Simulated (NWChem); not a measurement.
```tsv
	SMILES	formula	geometry optimised at
A	O[SiH]	SiH2O, singlet	PBE0/def2-SVP
B	[CH3][HfH3]	CH6Hf	PBE0/def2-SVP
C	F/C=C\F	C2H2F2	PBE0/def2-SVP
D	F/C=C(\F)Br	C2HBrF2	PBE0/def2-SVP
```

Q: Rank by vertical ionisation energy (ΔSCF), lowest first, as NWChem gives it at PBE/def2-SVP; def2 core potentials past Kr.

A: A (9.00 eV), D (9.28 eV), B (9.70 eV), C (9.93 eV)
